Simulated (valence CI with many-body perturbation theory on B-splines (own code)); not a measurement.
## E1 line list for Rg80+

Method: configuration interaction combined with many-body perturbation theory (CI+MBPT): three valence electrons over a frozen Dirac-Fock core [Ar] 3d10, a basis of 11 s, 11 p, 9 d, 7 f, 5 g, 2 h, 1 i functions for each j, with the one-electron correlation potential Σ1, the two-electron term Σ2, the three-electron term Σ3, Breit, model QED; selected CI, second order for the rest (own B-spline code, finite nucleus).

No measured spectrum was set against this ion. As an estimate, large intervals hold to a few tenths of a per cent, small ones and those within an open d or f shell to about a per cent. The start configuration was taken from a lighter ion of the sequence.

Lines 51 to 100 of 268 in falling wavelength, among levels below 21946 × 10³ cm⁻¹, chosen from the strongest by gf and those to the six lowest levels. Wavelengths and rates use the calculated energies. Electric multipoles are in the length gauge, E1 and E2 with the static RPA response of the core. Weak lines are less certain than strong ones. Lines between different terms over intervals too small for the method are left out, as are lines whose strength nearly cancels. The highest levels of a list are the least certain.

Levels are named by their leading jj configuration (3d3/2^4 stands for four electrons in 3d with j = 3/2), which in mixed levels can hold well under half, so a name can repeat and another be missing. Letters in brackets count levels of one name in rising energy.

```
λ vac (nm)                          Upper                       Lower   A (s⁻¹)  S (a.u.) with core polarisation  S without
     5.474  (4p1/2 4p3/2 4d5/2) J=7/2 [b]  (4s 4p3/2 4d5/2) J=7/2 [a]  4.53e+10                         2.94e-02   3.08e-02
     5.447          (4p1/2 4p3/2^2) J=5/2          (4s 4p3/2^2) J=5/2  8.24e+10                         3.94e-02   4.14e-02
     5.395      (4p1/2 4p3/2 4d5/2) J=9/2      (4s 4p3/2 4d5/2) J=9/2  7.72e+10                         5.98e-02   6.27e-02
     5.389  (4p1/2 4p3/2 4d3/2) J=5/2 [b]      (4s 4p3/2 4d3/2) J=7/2  1.29e+11                         5.99e-02   6.28e-02
     5.265  (4p1/2 4p3/2 4d3/2) J=3/2 [b]  (4s 4p3/2 4d3/2) J=5/2 [a]  8.27e+10                         2.38e-02   2.50e-02
     5.227          (4p1/2^2 4d3/2) J=3/2  (4s 4p1/2 4d3/2) J=3/2 [a]  5.29e+10                         1.49e-02   1.56e-02
     5.112          (4p1/2^2 4p3/2) J=3/2  (4s 4p1/2 4p3/2) J=3/2 [a]  4.47e+10                         1.18e-02   1.23e-02
     4.891     (4s 4p1/2 4d3/2) J=3/2 [a]  (4s 4p1/2 4p3/2) J=3/2 [b]  5.67e+10                         1.31e-02   1.36e-02
     4.603         (4s 4p1/2 4d3/2) J=5/2  (4s 4p1/2 4p3/2) J=3/2 [b]  1.70e+10                         4.92e-03   5.15e-03
     4.584  (4p1/2 4p3/2 4d3/2) J=5/2 [a]       (4p1/2 4p3/2^2) J=5/2  7.98e+10                         2.28e-02   2.37e-02
     4.545     (4s 4p1/2 4d3/2) J=3/2 [a]      (4s 4p1/2 4p3/2) J=5/2  1.97e+10                         3.65e-03   3.81e-03
     4.373          (4p1/2^2 4d3/2) J=3/2       (4p1/2^2 4p3/2) J=3/2  9.84e+10                         1.62e-02   1.69e-02
     4.296         (4s 4p1/2 4d3/2) J=5/2      (4s 4p1/2 4p3/2) J=5/2  6.91e+10                         1.62e-02   1.69e-02
     4.292     (4s 4p1/2 4d3/2) J=3/2 [a]  (4s 4p1/2 4p3/2) J=3/2 [a]  1.91e+10                         2.98e-03   3.09e-03
     4.240         (4s 4p1/2 4d3/2) J=1/2  (4s 4p1/2 4p3/2) J=3/2 [b]  6.77e+09                         5.10e-04   5.25e-04
     4.168     (4s 4p1/2 4d3/2) J=3/2 [b]  (4s 4p1/2 4p3/2) J=3/2 [b]  1.29e+10                         1.85e-03   1.92e-03
     4.071             (4s^2 4d3/2) J=3/2          (4s^2 4p3/2) J=3/2  4.05e+10                         5.40e-03   5.59e-03
     4.069         (4s 4p1/2 4d3/2) J=5/2  (4s 4p1/2 4p3/2) J=3/2 [a]  1.37e+09                         2.74e-04   2.83e-04
     3.914     (4s 4p1/2 4d3/2) J=3/2 [b]      (4s 4p1/2 4p3/2) J=5/2  7.89e+08                         9.34e-05   9.38e-05
     3.783         (4s 4p1/2 4d3/2) J=1/2  (4s 4p1/2 4p3/2) J=3/2 [a]  1.95e+10                         1.04e-03   1.09e-03
     3.726     (4s 4p1/2 4d3/2) J=3/2 [b]  (4s 4p1/2 4p3/2) J=3/2 [a]  3.82e+10                         3.90e-03   4.04e-03
     3.514     (4s 4p1/2 4f7/2) J=7/2 [b]  (4s 4p1/2 4d5/2) J=5/2 [b]  5.97e+11                         1.02e-01   1.06e-01
     3.511         (4s 4p1/2 4f7/2) J=5/2      (4s 4p1/2 4d5/2) J=3/2  7.28e+11                         9.32e-02   9.66e-02
     3.486         (4s 4p1/2 4f7/2) J=5/2  (4s 4p1/2 4d5/2) J=5/2 [b]  1.17e+11                         1.47e-02   1.53e-02
     3.474             (4s^2 4f7/2) J=7/2          (4s^2 4d5/2) J=5/2  7.57e+11                         1.25e-01   1.30e-01
     3.469          (4p1/2^2 4f7/2) J=7/2       (4p1/2^2 4d5/2) J=5/2  5.66e+11                         9.33e-02   9.65e-02
     3.466     (4s 4p1/2 4f7/2) J=7/2 [a]  (4s 4p1/2 4d5/2) J=5/2 [a]  6.74e+11                         1.11e-01   1.15e-01
     3.458         (4s 4p1/2 4f7/2) J=9/2      (4s 4p1/2 4d5/2) J=7/2  5.67e+11                         1.16e-01   1.20e-01
     3.417     (4s 4p1/2 4f7/2) J=7/2 [b]      (4s 4p1/2 4d5/2) J=7/2  8.80e+10                         1.39e-02   1.44e-02
     2.863     (4s 4p1/2 4d5/2) J=5/2 [a]  (4s 4p1/2 4p3/2) J=3/2 [b]  2.29e+10                         1.59e-03   1.65e-03
     2.826     (4s 4p3/2 4d5/2) J=3/2 [a]          (4s 4p3/2^2) J=3/2  8.48e+11                         3.78e-02   3.92e-02
     2.794     (4s 4p3/2 4d5/2) J=3/2 [a]          (4s 4p3/2^2) J=1/2  2.60e+11                         1.12e-02   1.16e-02
     2.741     (4s 4p1/2 4d5/2) J=5/2 [a]      (4s 4p1/2 4p3/2) J=5/2  6.19e+10                         3.77e-03   3.92e-03
     2.738  (4p1/2 4p3/2 4d5/2) J=5/2 [a]       (4p1/2 4p3/2^2) J=5/2  1.08e+12                         6.57e-02   6.82e-02
     2.737      (4p1/2 4p3/2 4d5/2) J=3/2       (4p1/2 4p3/2^2) J=3/2  1.14e+12                         4.62e-02   4.80e-02
     2.724  (4p1/2 4p3/2 4d5/2) J=5/2 [a]       (4p1/2 4p3/2^2) J=3/2  1.19e+11                         7.15e-03   7.41e-03
     2.722         (4s 4p1/2 4d5/2) J=3/2      (4s 4p1/2 4p3/2) J=1/2  1.62e+12                         6.43e-02   6.68e-02
     2.718     (4s 4p1/2 4d5/2) J=5/2 [b]  (4s 4p1/2 4p3/2) J=3/2 [b]  1.61e+12                         9.59e-02   9.96e-02
     2.707     (4s 4p1/2 4f5/2) J=5/2 [b]  (4s 4p1/2 4d3/2) J=3/2 [b]  1.02e+12                         5.97e-02   6.20e-02
     2.704         (4s 4p1/2 4f5/2) J=3/2  (4s 4p1/2 4d3/2) J=3/2 [b]  2.96e+11                         1.16e-02   1.20e-02
     2.703         (4s 4p1/2 4d5/2) J=3/2  (4s 4p1/2 4p3/2) J=3/2 [b]  4.69e+11                         1.83e-02   1.90e-02
     2.689          (4p1/2^2 4d5/2) J=5/2       (4p1/2^2 4p3/2) J=3/2  1.79e+12                         1.03e-01   1.07e-01
     2.685     (4s 4p3/2 4d5/2) J=5/2 [a]          (4s 4p3/2^2) J=5/2  1.57e+12                         9.03e-02   9.38e-02
     2.679         (4s 4p3/2 4d5/2) J=1/2          (4s 4p3/2^2) J=1/2  2.34e+12                         4.44e-02   4.62e-02
     2.674         (4s 4p1/2 4f5/2) J=3/2      (4s 4p1/2 4d3/2) J=1/2  1.11e+12                         4.19e-02   4.36e-02
     2.671     (4s 4p3/2 4d5/2) J=3/2 [b]          (4s 4p3/2^2) J=3/2  3.23e+11                         1.21e-02   1.26e-02
     2.666             (4s^2 4f5/2) J=5/2          (4s^2 4d3/2) J=3/2  1.29e+12                         7.23e-02   7.51e-02
     2.664         (4s 4p1/2 4d5/2) J=7/2      (4s 4p1/2 4p3/2) J=5/2  1.85e+12                         1.38e-01   1.43e-01
     2.657             (4s^2 4d5/2) J=5/2          (4s^2 4p3/2) J=3/2  2.24e+12                         1.25e-01   1.29e-01
     2.649  (4p1/2 4p3/2 4d5/2) J=5/2 [b]       (4p1/2 4p3/2^2) J=5/2  3.89e+11                         2.14e-02   2.22e-02
```

Time and hardware: the run behind this took 2 min on one thread of Arm Neoverse V1. The host was shared with other jobs.
